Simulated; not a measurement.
Results of a calculation; reference values are marked as such.
All-electron atom: Pd3+ in [Kr] 4d5 4f2 (not the ground configuration).

Code: a radial shooting solver on a logarithmic mesh with Libxc functionals. Model: scalar-relativistic Kohn-Sham, PBEsol, spin-unpolarised, spherical densities, point nucleus.

Energy parts (eV):
total: -137101.851
kinetic: 142209.573
electron-nucleus: -328988.597
Hartree: 53465.092
exchange-correlation: -3787.919

Orbitals (lengths in bohr, moments of r in powers of bohr):
orbital,occ.,eigenvalue (eV),<r>,<r^2>
1s,2,-24212.06,0.03187,0.001372
2s,2,-3586.636,0.1384,0.02258
2p,6,-3222.391,0.1207,0.01778
3s,2,-694.3921,0.3793,0.1646
3p,6,-574.6953,0.3786,0.1665
3d,10,-384.5999,0.3572,0.1522
4s,2,-140.6803,0.9271,0.9710
4p,6,-105.4970,1.004,1.149
4d,5,-53.9674,1.225,1.753
4f,2,-13.8544,3.033,11.01

The highest occupied level is 4f at -13.854 eV. The density falls to 0.001 e/bohr^3 at r = 4.55 bohr. Summed over all electrons, <r^2> = 42.63 bohr^2, which gives a Langevin (diamagnetic) susceptibility term of -33.8 x 10^-6 cm^3/mol.

Time and hardware: the run behind this needed 0.11 s of wall time on one thread (processor not recorded).
